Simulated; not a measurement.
Reactions of CH7B2FSi, SMILES `B[SiH](B)CF`.

Program: an electronic-structure code. Geometries: PBE0-D4/def2-TZVP. ΔE: electronic, gas phase. CBS: MP2 limit from def2 TZ/QZ plus the TZ coupled-cluster correction, frozen cores. This one scheme is used for every species, atoms too. Double bonds are as drawn, so ΔE can hold a change between cis and trans. Functionals use def2-TZVPP. Open shells (•) are unrestricted, without spin–orbit coupling. Spin–orbit coupling would lower the free atoms: a little for B, C, F, Si. Elements past krypton have def2 core potentials. For Se, Sn outer-core shells are correlated without core-valence functions, so the limit isn't a true one: a few kJ/mol of doubt a bond, and 10 to 20 or more in all where bonds break to atoms. Scalar relativity is left out up to krypton. Each species was taken in one conformer, which may not be the lowest. Close contacts that the SMILES don't draw, and that count in the energies: O···B 1.68 Å in `BCO`.

| reaction | r2SCAN-D4 (kJ/mol) | PBE0-D4 (kJ/mol) | CCSD(T)/CBS(def2) (kJ/mol) |
| --- | --- | --- | --- |
| `B[SiH](B)CF` + `O[Si](O)(O)O` → `BO[Si](O)(O)O` + `B[SiH2]CF` | -141 | -137 | -144 |
| `B[SiH](B)CF` + CH₃OH → `BCO` + `B[SiH2]CF` | -20 | -17 | -17 |
| `B[SiH](B)CF` → 2 B• + C• + F• + 7 H• + Si• | 4037 | 4018 | 3992 |
| `B[SiH](B)CF` + `OC[SeH]` → `OC[Se]CF` + `B[SiH2]B` | 3 | 4 | 4 |
| `B[SiH](B)CF` → `B[SiH](B)F` + `[CH2]` (triplet) | 218 | 244 | 234 |
| `B[SiH](B)CF` + `N/C=[CH]/[SnH3]` → `B[SiH2]CF` + `B/C(N)=[CH]/[SnH3]` | -35 | -33 | -40 |
| `B[SiH](B)CF` + H₂ → `B[SiH2]CF` + BH₃ | -19 | -21 | -29 |
| `B[SiH](B)CF` + `OB1CO1` → `BOB1CO1` + `B[SiH2]CF` | -126 | -122 | -133 |
| `B[SiH](B)CF` + H₂O → `B[SiH](B)O` + `CF` | -100 | -94 | -98 |
| `B[SiH](B)CF` + `C=C[SiH2][SiH3]` → `BC(=C)[SiH2][SiH3]` + `B[SiH2]CF` | -35 | -36 | -40 |

Largest T1 diagnostic: 0.015, for `B[SiH2]B`.

Wall-clock times of runs on species here (2 to 14 atoms): PBE0-D4/def2-TZVPP single point (22 runs), 0.05 to 19 s each on 2 to 4 threads, plus one NVIDIA H100 GPU for one of the runs; PBE0-D4/def2-TZVP vibrational analysis (17 runs), 0.15 s to 7 min each on 2 to 4 threads. They ran on various AMD EPYC, Arm Neoverse and Intel Xeon processors (where recorded). Some hosts and some GPUs were shared, and the program was a development build.
